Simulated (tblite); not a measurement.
Compound: C5H13NOSi.
Atom-mapped SMILES: `[H]/[N:8]=[CH:7]\[C:4]([SiH2:3][O:2][CH3:1])([CH3:5])[CH3:6]` (hydrogens: H9, H10, H11 on C1; H12, H13 on Si3; H14, H15, H16 on C5; H17, H18, H19 on C6; H20 on C7; H21 on N8)

Geometry (GFN2-xTB, Å), atoms numbered from 1 in this order:
```
atom  x, y, z in Å
C1     3.165    0.176   -0.389
O2     1.774    0.068   -0.344
Si3    0.817    0.160    0.955
C4    -0.941   -0.030    0.223
C5    -1.070   -1.344   -0.548
C6    -1.944   -0.004    1.375
C7    -1.173    1.157   -0.659
N8    -1.101    1.262   -1.907
H9     3.469    0.190   -1.436
H10    3.499    1.095    0.096
H11    3.631   -0.673    0.114
H12    0.971    1.438    1.658
H13    1.084   -0.926    1.907
H14   -2.043   -1.405   -1.039
H15   -0.291   -1.433   -1.303
H16   -0.978   -2.188    0.132
H17   -1.872    0.928    1.931
H18   -2.962   -0.103    0.999
H19   -1.757   -0.824    2.065
H20   -1.426    2.072   -0.126
H21   -0.858    0.401   -2.395
```

Level: GFN2-xTB in tblite, geometry and Hessian alike; calculated harmonic values, unscaled, isolated species. Against measured fundamentals such values can be off by several per cent, at times by over 20. Modes of hydrogen on silicon can be 10 to 20 % off. One conformer, not necessarily the lowest.

Harmonic wavenumbers (cm⁻¹): 43.3, 62.2, 72.9, 113.7, 116.5, 214.2, 219.1, 230.3, 243.8, 250.8, 297.3, 351.2, 369.4, 515.9, 526.4, 604.7, 637.4, 748.7, 768.0, 799.8, 819.7, 882.2, 971.6, 985.0, 1024.6, 1078.4, 1131.3, 1133.5, 1145.2, 1159.4, 1167.0, 1211.0, 1245.3, 1366.2, 1405.1, 1415.4, 1424.2, 1477.6, 1485.6, 1500.9, 1504.2, 1513.4, 1515.7, 1724.5, 2209.6, 2257.7, 2959.0, 2971.4, 2973.2, 2989.4, 2998.5, 3002.7, 3020.0, 3024.6, 3031.1, 3032.5, 3329.2.

A = 2343, B = 1201, C = 1002 MHz; mass 131.077 u (most abundant isotopes); point group C1, symmetry number 1.

What is the zero-point energy?

Half the sum of the wavenumbers: 37636 cm⁻¹ = 450.22 kJ/mol.

Give the ideal-gas entropy at 200 K and 1 bar in the rigid-rotor, harmonic-oscillator model (classical rotation).

Translation 161.37, rotation 116.87, vibration 104.47: S = 382.7 J/(mol K).

And Cp and H(200 K) − H(0)?

Cp = 138.69 J/(mol K), of which vibrations give 105.43 (their classical limit is 57 R = 473.9); H(200 K) − H(0) = 17.88 kJ/mol without the zero-point energy, 11.23 from vibrations.

Which modes carry the vibrational entropy at 200 K?

43.3 cm⁻¹: 18.05; 62.2 cm⁻¹: 15.07; 72.9 cm⁻¹: 13.78; 113.7 cm⁻¹: 10.21; 116.5 cm⁻¹: 10.02; 214.2 cm⁻¹: 5.50 J/(mol K); the other 51 give 31.85 together.

What must be added to the electronic energy to get the Gibbs energy at 200 K and 1 bar?

ZPE + [H(200 K) − H(0)] − T·S = 450.22 + 17.88 − 76.54 = 391.56 kJ/mol.

How do the functions run with temperature in this model?

| T (K) | S (J/(mol K)) | Cp (J/(mol K)) | H − H(0) (kJ/mol) | G − H(0) (kJ/mol) | ln q(vib) |
| --- | --- | --- | --- | --- | --- |
| 50 | 250.3 | 62.6 | 2.27 | -10.25 | 0.73 |
| 100 | 303.4 | 93.2 | 6.19 | -24.16 | 2.36 |
| 298.15 | 445.8 | 180.2 | 33.52 | -99.39 | 9.03 |
| 373.15 | 489.6 | 211.7 | 48.23 | -134.48 | 11.39 |
| 500 | 558.4 | 259.4 | 78.19 | -201.02 | 15.22 |
| 750 | 677.8 | 329.5 | 152.41 | -355.96 | 22.33 |
| 1000 | 779.5 | 376.9 | 241.08 | -538.46 | 28.86 |

q(vib) and H(0) count from the zero-point level.

Hindered rotation and anharmonicity are outside this model. Other conformers, if any are populated, would add a mixing term that is left out. The structure is chiral; the term R ln 2 for an equal mix with its mirror image is left out.

Run time: the GFN2-xTB harmonic vibrations run behind this (21 atoms in its input) took 0.89 s (wall time) on one thread of Arm Neoverse V1. The host was shared with other jobs, which can slow a run.
